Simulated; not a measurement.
C2H6GaNSi can be A, `N=C=[CH][GaH][SiH3]`, or B, `C/N=[C]1/[SiH2][GaH]1`.

Program: an electronic-structure code. Geometries: PBE0-D4/def2-TZVP. ΔE: electronic, gas phase. CCSD(T)/CBS is the MP2 limit (def2-TZVPP, def2-QZVPP) plus CCSD(T) − MP2 in def2-TZVPP, frozen cores. DFT in def2-TZVPP. For Ga outer-core shells are correlated without core-valence functions, which leaves a few kJ/mol of doubt a bond. Scalar relativity is left out up to krypton. One conformer a species, not always the lowest.

Question: Which isomer does CCSD(T)/CBS put lower? Give the gap. (Estimate.)

Answer: Computed: A, by 32.2 kcal/mol.

Question: Give E(B) − E(A) in kcal/mol with MP2/def2-TZVPP, PBE-D4, PBE0-D4, CCSD(T)/def2-TZVPP, BLYP-D4, LDA (SPW92), B2PLYP. (An estimate is asked.)

Answer: The calculation gave: MP2/def2-TZVPP 33.5, PBE-D4 27.9, PBE0-D4 30.9, CCSD(T)/def2-TZVPP 32.8, BLYP-D4 31.2, LDA (SPW92) 25.1, B2PLYP 33.9. None reverses the order clearly.

Question: Does the order hold for the free energy at 298.15 K (harmonic terms from PBE0-D4)? (Estimate.)

Answer: The calculation gave: Yes: G(B) − G(A) = +36.2 kcal/mol, for one conformer each. Modes under 60 cm⁻¹, often nearly free rotors, make the harmonic entropy too high.

Largest T1 diagnostic: 0.018.

From BLYP to BHLYP (50 % exact exchange), in def2-TZVPP and without D4, E(B) − E(A) moves by +5.0 kcal/mol. In def2-TZVPP, CCSD(T) changes the Hartree–Fock value by −11.7 kcal/mol (the triples alone add −2.2 kcal/mol) and MP2 changes it by −11.0 kcal/mol.

Wall-clock times of runs on species here (11 atoms): BLYP-D4/def2-TZVPP single point (2 runs), 0.95 to 2.4 s each; PBE0-D4/def2-TZVPP single point (2 runs), 1.4 to 3.6 s each; PBE0-D4/def2-TZVP relaxation (2 runs), 43 to 71 s each; PBE0-D4/def2-TZVP vibrational analysis (2 runs), 75 s to 3.5 min each. They ran on 4 threads of AMD EPYC 7B13 or AMD EPYC 9R45. The hosts were shared with other jobs. The program was a development build.
